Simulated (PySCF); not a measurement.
Ionisation energy of Po⁴⁰⁺ by level of theory

Po⁴⁰⁺ [Kr] 4d8 [4d3/2^4 4d5/2^4, M_J = 4] → Po⁴¹⁺ [Kr] 4d7 [4d3/2^4 4d5/2^3, M_J = 9/2], as a difference of total energies. Calculation: PySCF 2.14, in an even-tempered Gaussian basis (16 s from 4.8 bohr⁻², ratio 2.8; 14 p from 6.2 bohr⁻², ratio 2.8; 9 d from 6.2 bohr⁻², ratio 2.8; 3 f from 27 bohr⁻², ratio 3); the two-component X2C-1e Hamiltonian. Correlated levels: [Ar] 3d10 frozen; the 90 highest virtual spinors dropped. "Screened" scales the spin-orbit matrix elements by Boettger's factors to mimic the two-electron term; Breit and QED terms are absent.

```csv
method,ionisation energy (eV)
GHF (spin-free),1997.7
GMP2 (spin-free),1998.1
GHF (screened spin-orbit),1984.6
GMP2 (screened spin-orbit),1984.9
```

Breit and QED terms and the two-electron picture change are absent.

The spin-free rows relax to the high-spin LS determinant and lack the spin-orbit shift.

The labels give the starting determinants; with spin-orbit coupling the two ends relaxed to ⟨J²⟩ = 20.00, ⟨L²⟩ = 13.24, ⟨S²⟩ = 1.88 and ⟨J²⟩ = 24.75, ⟨L²⟩ = 16.11, ⟨S²⟩ = 2.62.

For comparison: 1986 ± 4 eV (theoretical estimate listed by NIST; NIST Atomic Spectra Database, ionization energies).
